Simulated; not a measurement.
Species: Hs. Configuration: [Rn] 5f14 6d6 7s2.

Calculated with a radial shooting solver on a logarithmic mesh with Libxc functionals: Dirac Kohn-Sham, revPBE, spin-unpolarised, spherical densities, finite nucleus; open shells are shared between the two j in proportion to 2j + 1; Fermi nuclear charge, rms radius 5.97 fm (estimated from 0.836 A^(1/3) + 0.57 fm).

Energy parts (eV):
| part | energy |
|---|---|
| total | -1166335.73 |
| kinetic | 1601332.26 |
| electron-nucleus | -3171273.33 |
| Hartree | 421390.08 |
| exchange-correlation | -17784.74 |

Orbitals (lengths in bohr, moments of r in powers of bohr):
orbital  occ.  eigenvalue (eV)      <r^2>      <r>   <1/r>
1s1/2       2        -173476.3  0.0001601  0.01052   169.8
2s1/2       2        -34622.94   0.002289  0.04319   44.91
2p1/2       2        -33672.47   0.001497  0.03387   45.29
2p3/2       4        -24840.88   0.002647  0.04655   27.52
3s1/2       2        -9173.264    0.01503   0.1139   15.89
3p1/2       2        -8714.105    0.01319   0.1056   15.89
3p3/2       4        -6596.972    0.01917   0.1282   11.16
3d3/2       4        -5877.160    0.01409   0.1095   11.06
3d5/2       6        -5498.893    0.01562   0.1158   10.30
4s1/2       2        -2558.604    0.06781   0.2446   6.784
4p1/2       2        -2337.005    0.06607   0.2404   6.698
4p3/2       4        -1742.961    0.09053   0.2822   5.086
4d3/2       4        -1396.879    0.08657   0.2741   4.917
4d5/2       6        -1297.263    0.09367   0.2855   4.648
4f5/2       6        -842.0450    0.08149   0.2655   4.427
4f7/2       8        -813.2062    0.08465   0.2708   4.326
5s1/2       2        -633.1801     0.2669   0.4883   3.117
5p1/2       2        -536.5174     0.2791   0.4982   3.012
5p3/2       4        -372.0475     0.3809   0.5824   2.387
5d3/2       4        -231.0538     0.4395   0.6225   2.177
5d5/2       6        -207.3112     0.4776   0.6490   2.066
5f5/2       6         -44.8057     0.7401   0.7934   1.648
5f7/2       8         -40.3182     0.7805   0.8141   1.604
6s1/2       2        -103.6985      1.180    1.029   1.346
6p1/2       2         -71.2113      1.390    1.113   1.229
6p3/2       4         -40.7920      2.096    1.365  0.9559
6d3/2     2.4          -6.3465      4.651    1.982  0.6578
6d5/2     3.6          -4.4300      5.696    2.180  0.5991
7s1/2       2          -7.6651      8.815    2.785  0.4579

The highest occupied level is 6d5/2 at -4.430 eV. Summed over all electrons, <r^2> = 83.75 bohr^2, which gives a Langevin (diamagnetic) susceptibility term of -66.3 x 10^-6 cm^3/mol. The density falls to 0.001 e/bohr^3 at r = 4.63 bohr. The electron density at the nucleus is 2.462e+07 e/bohr^3.

The calculation behind this needed 0.28 s (wall time) on one thread (processor not recorded).
